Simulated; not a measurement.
The gradient vanishes at this geometry of Al(Me)2F (point group Cs).

```xyz
10

Al    -0.5093     1.1316    -0.3806
C      1.1955    -0.0582    -0.8836
H      0.8983    -1.1016    -1.0170
H      1.9671     0.0965    -0.1254
H      1.4008     0.4597    -1.8320
C     -0.7513    -0.2126     1.2667
H     -0.8398    -1.2392     0.9019
H     -1.7083     0.2141     1.6013
H      0.0686    -0.0542     1.9715
F     -1.7215     0.7638    -1.5029
```
Charge 0, spin multiplicity 3.

Task: A frequency calculation with PBE/def2-TZVP, unrestricted follows. What does it show?

Result: Minimum. Harmonic wavenumbers (cm⁻¹): 60, 110, 111, 157, 216, 264, 407, 556, 586, 605, 606, 747, 904, 1051, 1345, 1348, 1372, 1383, 2978, 2979, 3107, 3110, 3148, 3151. At this level the state lies 311.8 kJ/mol above the end found at multiplicity 1. At this point <S²> = 2.00.
